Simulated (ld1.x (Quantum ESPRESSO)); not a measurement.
Logarithmic derivatives: Bi, TM

ld1.x (Quantum ESPRESSO) 7.5 input, shortened:

```
&input
   title='Bi', zed=83., rel=1, dft='PBE', iswitch=3,
   config='[Xe] 4f14 5d10 6s2 6p3'
 /
 &inputp
   pseudotype=2, tm=.true., lloc=-2, rcloc=1.85,
   nlcc=.true., new_core_ps=.true., rcore=0.70
 /
3
6S  1  0   2.00   0.00  1.55  1.55  0.0
5P  2  1   6.00   0.00  1.35  1.35  0.0
5D  3  2  10.00   0.00  2.05  2.05  0.0
 &test
   configts(1)='5p6 5d10 6s2 6p3'
 /
```

Occupied shells without a wave of their own: 6p. They enter only through the test configuration that unscreens the potential, and ld1.x also counts them in the model core charge.

The phase is arctan(r·u′/u) with u = r·R(r), unwrapped; energies in Ry, scanned from -9 to 5 Ry. A pole is an energy at which the radial function vanishes at the test radius. The pseudo phase is shifted by a multiple of π to meet the all-electron one at the reference energy, and phase errors are pseudo minus all-electron; the curves can meet again beyond the range given. Levels narrower than the energy grid can be missing from the lists of poles.

Task: For each channel, where are the poles, and over which energies does the pseudopotential scatter like the atom?

Result:

```tsv
channel	radius (bohr)	reference energy (Ry)	poles, all-electron	poles, pseudo	unbroken range about the reference energy with phases within 0.05 rad	phase error 1 Ry above the reference energy (rad)
s	2.25	-1.06	1.36	0.52, 2.52	below 0.2	-0.026
p	2.25	-7.05	-7.00, 3.70	-7.00, 4.39	below -1.2	+0.001
d	2.25	-1.99	-1.69	-1.69	below 1.4	+0.003
```

The potential misses its own reference levels by up to 0.6 eV. ld1.x takes every shell without a wave as core, so the model core holds the 6p electrons as well and exchange and correlation see them twice. This cancels in the reference configuration, but the file is broken for other ones, and its errors say nothing about a proper core correction.

Phases in the s channel:

| E (Ry) | all-electron | pseudo |
| --- | --- | --- |
| -9.00 | 1.405 | 1.404 |
| -8.52 | 1.399 | 1.397 |
| -8.04 | 1.392 | 1.391 |
| -7.56 | 1.385 | 1.383 |
| -7.08 | 1.376 | 1.374 |
| -6.60 | 1.366 | 1.363 |
| -6.12 | 1.354 | 1.351 |
| -5.64 | 1.339 | 1.337 |
| -5.16 | 1.322 | 1.319 |
| -4.68 | 1.300 | 1.296 |
| -4.20 | 1.272 | 1.267 |
| -3.72 | 1.233 | 1.227 |
| -3.24 | 1.177 | 1.169 |
| -2.76 | 1.087 | 1.077 |
| -2.28 | 0.919 | 0.906 |
| -1.80 | 0.540 | 0.525 |
| -1.32 | -0.286 | -0.290 |
| -0.84 | -0.979 | -0.981 |
| -0.36 | -1.270 | -1.284 |
| 0.12 | -1.409 | -1.447 |
| 0.60 | -1.490 | -1.608 |
| 1.08 | -1.545 | -4.098 |
| 1.56 | -1.587 | -4.594 |
| 2.04 | -1.622 | -4.670 |
| 2.52 | -1.653 | -4.713 |
| 3.00 | -1.684 | -4.745 |
| 3.48 | -1.716 | -4.771 |
| 3.96 | -1.752 | -4.796 |
| 4.44 | -1.795 | -4.821 |
| 4.92 | -1.852 | -4.848 |

Run time: the run behind this took 2.3 s (wall time) on one thread (processor not recorded).
